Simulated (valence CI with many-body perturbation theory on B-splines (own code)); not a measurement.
Level structure of Hs⁴⁴⁺

Calculated by valence CI with perturbative core correlation (CI+MBPT): four valence electrons over a frozen Dirac-Fock core [Kr] 4d10 4f14, a basis of 11 s, 11 p, 9 d, 7 f, 5 g, 2 h, 1 i functions for each j, with the one-electron correlation potential Σ1 (screened to all orders), the two-electron term Σ2, the three-electron term Σ3, Breit, model QED; selected single and double excitations, second order for the rest (own B-spline code, finite nucleus).

No measured spectrum was set against this ion. As an estimate, large intervals hold to a few tenths of a per cent, small ones and those within an open d or f shell to about a per cent. The list stops below the first excitations out of the core. The start configuration was taken from a lighter ion of the sequence.

Levels 1 to 5 of 5, with energies above the lowest level, (5s^2 5p1/2^2) J=0. "Leading %" is the weight of the configuration and term that name the level; weights of strongly mixed levels are sums over their largest components and can fall short. In the jj column 3d3/2^4 stands for four electrons in 3d with j = 3/2. Lifetimes count E1, E2, E3, M1 and M2 decay at the calculated energies, and are blank where another channel may lead or the interval is too uncertain; long ones can be off by a factor of two.

```
No.  Configuration  Term  J  E (cm⁻¹)  Leading %      g  Second component  Lifetime                Leading jj
  1        5s2 5p2    3P  0         0         68          32 % 5s2 5p2 1S                5s^2 5p1/2^2 (100 %)
  2        5s2 5p2    3P  1   1668100        100  1.497                     20.2 ns  5s^2 5p1/2 5p3/2 (100 %)
  3        5s2 5p2    1D  2   1694900         65  1.167   34 % 5s2 5p2 3P   67.1 ns  5s^2 5p1/2 5p3/2 (100 %)
  4         5s 5p3   3P°  2   2497600         48  1.520   25 % 5s 5p3 5S°   23.0 ps   5s 5p1/2^2 5p3/2 (99 %)
  5         5s 5p3   3D°  1   2587800         31  1.126   30 % 5s 5p3 1P°    511 fs   5s 5p1/2^2 5p3/2 (97 %)
```

The ionisation energy to 5s2 5p 2P°_1/2 of the next ion comes out as 1965.7 eV. All 5 levels together are meant to be complete up to 2751400 cm⁻¹.

The run behind this took 92 s (wall time) on one thread of Intel Xeon Platinum 8488C (Sapphire Rapids). The host was shared, so the time is rough.
